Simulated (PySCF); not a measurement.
## Continuum solvent and chemical shifts

Numbering as in the mapped SMILES `[O:1]=[C:2]([OH:3])[c:4]1[cH:5][cH:6][c:7]([CH:8]2[CH2:9][CH2:10]2)[cH:11][cH:12]1`; H(Xn) means a hydrogen on atom n. Ha(C9), Ha(C10) are cis to C7 on the ring; Hb(C9), Hb(C10) are trans to C7 on the ring.

GIAO PBE0/pcSseg-1 in PySCF 2.14 on one PBE0-D3(BJ)/def2-SVP conformer, non-relativistic, equivalent nuclei averaged. Solvents enter as an IEF-PCM continuum (benzene with ε = 2.3, chloroform with ε = 4.7) around the gas-phase geometry. Shifts are referred to TMS computed in the same medium.

In benzene, δ in ppm: C2 170.2, C7 159.2, C5/C12 137.3, C6/C11 129.9, C4 129.0, C8 18.4, C9/C10 15.7, H(C5)/H(C12) 8.25, H(C6)/H(C11) 7.22, H(O3) 6.19, H(C8) 1.72, Hb(C9)/Hb(C10) 1.22, Ha(C9)/Ha(C10) 0.80. Dipole moment 3.09 D.

(1) How does each δ change in the more polar medium?

(2) Which nuclei move most (in ppm), and what does the model miss?

Answers

(1) 
```csv
atoms,environment,"Δδ, chloroform"
C2,carboxylic acid carbon,+0.9
C7,substituted aromatic carbon,+1.0
C5/C12,aromatic CH,+0.1
C6/C11,aromatic CH,+0.6
C4,substituted aromatic carbon,0.0
C8,three-membered-ring carbon,+0.2
C9/C10,three-membered-ring carbon,+0.2
H(C5)/H(C12),hydrogen on an aromatic CH,+0.01
H(C6)/H(C11),hydrogen on an aromatic CH,+0.09
H(O3),hydrogen on an acid hydroxyl oxygen,+0.26
H(C8),hydrogen on a three-membered-ring carbon,+0.08
Hb(C9)/Hb(C10),hydrogen on a three-membered-ring carbon,+0.04
Ha(C9)/Ha(C10),hydrogen on a three-membered-ring carbon,+0.03
```

Changes are relative to benzene. The dipole moment becomes 3.32 D in chloroform.

(2) C7 (substituted aromatic carbon, +1.0 ppm) in chloroform. A continuum only polarises the solute; specific hydrogen bonds, the anisotropy of aromatic solvents and changes of geometry or conformer are outside it.

Time and hardware: of two timed runs behind this (PBE0/pcSseg-1 NMR shielding; inputs of 22 atoms), the shorter took 2.6 min of wall time and the longer 2.7 min, on one thread (processor not recorded).
